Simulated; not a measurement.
The berkelium ion Bk+, configuration [Rn] 5f9 7s1 (the NIST ground configuration). Method: Dirac Kohn-Sham, PBE, spin-unpolarised, spherical densities, finite nucleus; open shells are shared between the two j in proportion to 2j + 1; Fermi nuclear charge, rms radius 5.82 fm (estimated from 0.836 A^(1/3) + 0.57 fm); computed with a radial shooting solver on a logarithmic mesh with Libxc functionals.

Normalised radial functions P(r) = r R(r) (large component), r in bohr:

| r | 6p3/2 | 5f5/2 |
|---|---|---|
| 0.001571 | 0.0032 | 0.0000 |
| 0.001843 | 0.0043 | 0.0000 |
| 0.002163 | 0.0057 | 0.0000 |
| 0.002538 | 0.0076 | 0.0000 |
| 0.002979 | 0.0100 | 0.0000 |
| 0.003496 | 0.0131 | 0.0000 |
| 0.004102 | 0.0172 | 0.0000 |
| 0.004775 | 0.0220 | 0.0000 |
| 0.005604 | 0.0285 | 0.0000 |
| 0.006576 | 0.0365 | 0.0001 |
| 0.007717 | 0.0465 | 0.0001 |
| 0.009056 | 0.0585 | 0.0002 |
| 0.01063 | 0.0726 | 0.0003 |
| 0.01247 | 0.0888 | 0.0005 |
| 0.01464 | 0.1065 | 0.0008 |
| 0.01718 | 0.1249 | 0.0014 |
| 0.01999 | 0.1414 | 0.0023 |
| 0.02346 | 0.1554 | 0.0039 |
| 0.02754 | 0.1628 | 0.0066 |
| 0.03231 | 0.1595 | 0.0109 |
| 0.03792 | 0.1413 | 0.0179 |
| 0.0445 | 0.1047 | 0.0288 |
| 0.05222 | 0.0486 | 0.0454 |
| 0.06128 | -0.0239 | 0.0699 |
| 0.07191 | -0.1040 | 0.1048 |
| 0.08372 | -0.1727 | 0.1495 |
| 0.09825 | -0.2176 | 0.2095 |
| 0.1153 | -0.2137 | 0.2815 |
| 0.1353 | -0.1479 | 0.3598 |
| 0.1588 | -0.0247 | 0.4339 |
| 0.1863 | 0.1273 | 0.4876 |
| 0.2187 | 0.2584 | 0.5013 |
| 0.2566 | 0.3116 | 0.4556 |
| 0.3011 | 0.2479 | 0.3375 |
| 0.3505 | 0.0810 | 0.1580 |
| 0.4114 | -0.1561 | -0.0874 |
| 0.4827 | -0.3675 | -0.3604 |
| 0.5665 | -0.4596 | -0.6203 |
| 0.6648 | -0.3765 | -0.8255 |
| 0.7801 | -0.1288 | -0.9465 |
| 0.9155 | 0.2110 | -0.9750 |
| 1.074 | 0.5431 | -0.9233 |
| 1.261 | 0.7822 | -0.8161 |
| 1.468 | 0.8823 | -0.6870 |
| 1.722 | 0.8549 | -0.5443 |
| 2.021 | 0.7264 | -0.4108 |
| 2.372 | 0.5483 | -0.2960 |
| 2.784 | 0.3688 | -0.2036 |
| 3.267 | 0.2201 | -0.1333 |
| 3.833 | 0.1153 | -0.0824 |
| 4.498 | 0.0520 | -0.0475 |
| 5.279 | 0.0198 | -0.0251 |
| 6.146 | 0.0066 | -0.0125 |
| 7.212 | 0.0017 | -0.0052 |
| 8.463 | 0.0003 | -0.0019 |
| 9.932 | 0.0000 | -0.0006 |
| 11.65 | 0.0000 | -0.0001 |

6p3/2: eigenvalue -27.510 eV, 4 radial nodes at r = 0.0583, 0.163, 0.371, 0.831 bohr, <r> = 1.76 bohr, 90 % of the charge inside 2.56 bohr. 5f5/2: eigenvalue -10.795 eV, 1 radial node at r = 0.390 bohr, <r> = 1.22 bohr, 90 % of the charge inside 1.98 bohr.

Cost: the calculation behind this took 0.19 s of wall time on one thread (processor not recorded).
